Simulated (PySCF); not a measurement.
Isomers of C4H12OSi2.

All values: PBE0/def2-SVPD (PySCF) at GFN2-xTB geometries, gas phase, one conformer each. Core orbitals are frozen in the response; Δα² is half the sum of the squared differences of the principal polarisabilities.

Question: Rank by dipole moment, highest first.
A. `[CH3:1][CH2:2][SiH2:3][O:4][C@@H:5]1[CH2:6][SiH2:7]1` with C1–C2–Si3–O4 -177°, C2–Si3–O4–C5 -177°, Si3–O4–C5–C6 -164°
B. `[CH3:1][SiH2:2][CH2:3][O:4][C@@H:5]1[CH2:6][SiH2:7]1` with C1–Si2–C3–O4 179°, Si2–C3–O4–C5 -177°, C3–O4–C5–C6 159°
C. `[SiH3:1][O:2][SiH2:3][CH:4]1[CH2:5][CH2:6][CH2:7]1` with Si1–O2–Si3–C4 -4°, O2–Si3–C4–C5 171°, Si3–C4–C5–C6 -104°, C4–C5–C6–C7 -13°, C5–C6–C7–C4 13°, Si3–C4–C7–C6 104°
D. `[CH2:1]=[CH:2][CH2:3][SiH2:4][CH2:5][O:6][SiH3:7]` with C1–C2–C3–Si4 -100°, C2–C3–Si4–C5 61°, C3–Si4–C5–O6 61°, Si4–C5–O6–Si7 179°
E. `[SiH3:1][CH2:2][CH2:3][O:4][C@H:5]1[CH2:6][SiH2:7]1` with Si1–C2–C3–O4 34°, C2–C3–O4–C5 -168°, C3–O4–C5–C6 75°
F. `[O:1]=[C:2]([CH2:3][SiH3:4])[CH2:5][CH2:6][SiH3:7]` with O1–C2–C3–Si4 87°, O1–C2–C5–C6 -29°, C2–C5–C6–Si7 45°

Answer: F (4.14 D), E (1.78 D), B (1.45 D), C (1.01 D), D (0.67 D), A (0.28 D).

Question: Rank by HOMO–LUMO gap, lowest first.
A. `[CH3:1][C@@H:2]1[CH2:3][C@H:4]1[SiH2:5][O:6][SiH3:7]` with C3–C4–Si5–O6 34°
B. `[CH3:1][SiH2:2][CH2:3][O:4][C@@H:5]1[CH2:6][SiH2:7]1` with C1–Si2–C3–O4 179°, Si2–C3–O4–C5 -177°, C3–O4–C5–C6 159°
C. `[SiH3:1][CH2:2][CH2:3][O:4][C@H:5]1[CH2:6][SiH2:7]1` with Si1–C2–C3–O4 34°, C2–C3–O4–C5 -168°, C3–O4–C5–C6 75°

Answer: B (6.50 eV), C (7.00 eV), A (7.81 eV).

Question: Rank by polarisability anisotropy Δα, highest first.
A. `[CH3:1][C@@H:2]1[CH2:3][C@H:4]1[SiH2:5][O:6][SiH3:7]` with C3–C4–Si5–O6 34°
B. `[CH3:1][SiH2:2][CH2:3][O:4][C@@H:5]1[CH2:6][SiH2:7]1` with C1–Si2–C3–O4 179°, Si2–C3–O4–C5 -177°, C3–O4–C5–C6 159°
C. `[SiH3:1][O:2][SiH2:3][CH:4]1[CH2:5][CH2:6][CH2:7]1` with Si1–O2–Si3–C4 -4°, O2–Si3–C4–C5 171°, Si3–C4–C5–C6 -104°, C4–C5–C6–C7 -13°, C5–C6–C7–C4 13°, Si3–C4–C7–C6 104°
D. `[CH2:1]=[CH:2][CH2:3][SiH2:4][CH2:5][O:6][SiH3:7]` with C1–C2–C3–Si4 -100°, C2–C3–Si4–C5 61°, C3–Si4–C5–O6 61°, Si4–C5–O6–Si7 179°
E. `[SiH3:1][CH2:2][CH2:3][O:4][C@H:5]1[CH2:6][SiH2:7]1` with Si1–C2–C3–O4 34°, C2–C3–O4–C5 -168°, C3–O4–C5–C6 75°

Answer: B (4.94 Å³), E (4.52 Å³), D (3.39 Å³), C (3.11 Å³), A (2.58 Å³).

All values together:

```tsv
SMILES	μ (D)	HOMO (eV)	LUMO (eV)	α (Å³)	Δα (Å³)
C[C@@H]1C[C@H]1[SiH2]O[SiH3]	0.93	-7.78	0.03	14.69	2.58
[SiH3]CCO[C@H]1C[SiH2]1	1.78	-6.93	0.07	15.86	4.52
C=CC[SiH2]CO[SiH3]	0.67	-7.13	-0.01	15.59	3.39
C[SiH2]CO[C@@H]1C[SiH2]1	1.45	-6.38	0.12	16.22	4.94
O=C(C[SiH3])CC[SiH3]	4.14	-7.41	-1.00	15.57	5.00
[SiH3]O[SiH2]C1CCC1	1.01	-7.67	0.05	14.50	3.11
CC[SiH2]O[C@@H]1C[SiH2]1	0.28	-6.41	0.13	15.80	4.99
```

Conformers: `[CH3:1][C@@H:2]1[CH2:3][C@H:4]1[SiH2:5][O:6][SiH3:7]` with C3–C4–Si5–O6 34°; `[SiH3:1][CH2:2][CH2:3][O:4][C@H:5]1[CH2:6][SiH2:7]1` with Si1–C2–C3–O4 34°, C2–C3–O4–C5 -168°, C3–O4–C5–C6 75°; `[CH2:1]=[CH:2][CH2:3][SiH2:4][CH2:5][O:6][SiH3:7]` with C1–C2–C3–Si4 -100°, C2–C3–Si4–C5 61°, C3–Si4–C5–O6 61°, Si4–C5–O6–Si7 179°; `[CH3:1][SiH2:2][CH2:3][O:4][C@@H:5]1[CH2:6][SiH2:7]1` with C1–Si2–C3–O4 179°, Si2–C3–O4–C5 -177°, C3–O4–C5–C6 159°; `[O:1]=[C:2]([CH2:3][SiH3:4])[CH2:5][CH2:6][SiH3:7]` with O1–C2–C3–Si4 87°, O1–C2–C5–C6 -29°, C2–C5–C6–Si7 45°; `[SiH3:1][O:2][SiH2:3][CH:4]1[CH2:5][CH2:6][CH2:7]1` with Si1–O2–Si3–C4 -4°, O2–Si3–C4–C5 171°, Si3–C4–C5–C6 -104°, C4–C5–C6–C7 -13°, C5–C6–C7–C4 13°, Si3–C4–C7–C6 104°; `[CH3:1][CH2:2][SiH2:3][O:4][C@@H:5]1[CH2:6][SiH2:7]1` with C1–C2–Si3–O4 -177°, C2–Si3–O4–C5 -177°, Si3–O4–C5–C6 -164°.

Cost: 7 timed runs behind this (TDDFT PBE0/def2-SVPD; inputs of 19 atoms) took 54 s to 2.6 min of wall time each (median 60 s), on one thread of various Arm Neoverse and Intel Xeon processors (where recorded). Some hosts were shared with other jobs.
